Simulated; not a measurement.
Al6+, 7 electrons, occupied as [He] 2s2 2p3 (the NIST ground configuration).

Method: scalar-relativistic Kohn-Sham, r2SCAN, spin-polarised, spherical densities, finite nucleus; open shells are filled with parallel spins first; meta-GGA in the generalised Kohn-Sham scheme; Fermi nuclear charge, rms radius 3.061 fm; computed with a radial shooting solver on a logarithmic mesh with Libxc functionals.

Energy parts (hartree):
total: -223.76628
kinetic: 224.40336
electron-nucleus: -494.32928
Hartree: 60.75012
exchange-correlation: -14.59048

Orbitals (lengths in bohr, moments of r in powers of bohr):
orbital	occ.	eigenvalue (hartree)	<r^2>
1s up	1	-62.65913	0.01943
1s down	1	-62.37651	0.01919
2s up	1	-9.54214	0.3719
2s down	1	-8.96634	0.3910
2p up	3	-8.23591	0.3175
2p down	0	-7.56697	0.3431

The highest occupied level is 2p up at -224.11 eV. Summed over all electrons, <r^2> = 1.754 bohr^2, which gives a Langevin (diamagnetic) susceptibility term of -1.39 x 10^-6 cm^3/mol. Spin moment in Bohr magnetons: 3. The density falls to 0.001 e/bohr^3 at r = 1.61 bohr. For comparison, the ionisation energy in NIST's Atomic Spectra Database is 241.8 eV (semi-empirical). In exact Kohn-Sham theory the highest level is minus the ionisation energy, but local and semilocal functionals leave it too shallow, through self-interaction and a potential that decays too fast; potentials with the right tail come closer. The electron density at the nucleus is 1521 e/bohr^3 (large components only).

The run behind this needed 0.08 s (wall time) on one thread (processor not recorded).
